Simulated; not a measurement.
Reactions of C2H8SSi, SMILES `CC[SiH2]S`.

Computed with an electronic-structure code on PBE0-D4/def2-TZVP structures; ΔE is electronic, products minus reactants. CCSD(T)/CBS is the MP2 limit (def2-TZVPP, def2-QZVPP) plus CCSD(T) − MP2 in def2-TZVPP, frozen cores. This one scheme is used for every species. For Se outer-core shells are correlated without core-valence functions, which leaves a few kJ/mol of doubt a bond. Scalar relativity is left out up to krypton. Each species was taken in one conformer, which may not be the lowest.

Question: Order these by ΔE at CCSD(T)/CBS, lowest first. (Estimate.)
A. `CC[SiH2]S` + `B[CH2][AlH2]` → `BC[SiH2]CC` + `[AlH2][SH]`
B. `CC[SiH2]S` + HCl → `S[SiH2]CCl` + CH₄
C. `CC[SiH2]S` → `CCS[SiH3]`
D. `CC[SiH2]S` → H₂ + `CC[Si]S`
E. `CC[SiH2]S` + `S=C[SiH2][SeH]` → `S=C[SiH2]S` + `CC[SiH2][SeH]`
F. `CC[SiH2]S` + `O=C(S)C[SeH]` → `S[SiH2]C[SeH]` + `CCC(=O)S`
G. `CC[SiH2]S` + `C[SiH](F)CN` → `C[SiH](F)[SiH2]S` + `CCCN`

Answer: A (-42.5 kJ/mol), F (-17.9 kJ/mol), E (-4.3 kJ/mol), B (+16.4 kJ/mol), G (+33.8 kJ/mol), C (+45.0 kJ/mol), D (+194.0 kJ/mol).

Largest T1 diagnostic: 0.014, for `S=C[SiH2]S`.

Wall-clock times of runs on species here (2 to 16 atoms): PBE0-D4/def2-TZVPP single point (19 runs), 0.05 to 7.5 s each; PBE0-D4/def2-TZVP vibrational analysis (10 runs), 0.15 s to 6.8 min each. They ran on 2 to 4 threads of various Arm Neoverse and Intel Xeon processors (where recorded). Some hosts were shared with other jobs. The program was a development build.
